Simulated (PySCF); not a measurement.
# Finite-field polarisability of Sb²⁺ (antimony, charge +2)

[Kr] 4d10 5s2 5p1, 2P determinant. All numbers are calculated (PySCF 2.14, the spin-free X2C one-electron Hamiltonian (Gaussian nucleus), in x2c-TZVPPall with one added diffuse shell each of s, p, d, f type (9s7p5d3f, 76 functions)). Frozen: [Kr] 4d10. Energy changes in a uniform field (μhartree):

```json
{"axis": "x", "F (au)": "0.0034", "HF": "-98.135", "MP2": "-96.339", "CCSD": "-95.703", "CCSD(T)": "-95.671"}
{"axis": "x", "F (au)": "0.0068", "HF": "-392.573", "MP2": "-385.392", "CCSD": "-382.844", "CCSD(T)": "-382.716"}
{"axis": "y", "F (au)": "0.0034", "HF": "-99.082", "MP2": "-97.821", "CCSD": "-97.684", "CCSD(T)": "-97.681"}
{"axis": "y", "F (au)": "0.0068", "HF": "-396.451", "MP2": "-391.410", "CCSD": "-390.859", "CCSD(T)": "-390.849"}
```

By symmetry the remaining axis equals x.

Derive α along x at CCSD(T) from the two fields.

With ΔE = −αF²/2 − γF⁴/24, α = −(16 ΔE(F) − ΔE(2F))/(6F²) = 16.55 bohr³.

And the mean polarisability at each level?

The components xx, yy, zz at CCSD(T) are 16.55, 16.90, 16.55, the third axis being equal by symmetry to one of the two computed. Means: HF 17.03, MP2 16.75, CCSD 16.67, CCSD(T) 16.67 bohr³.
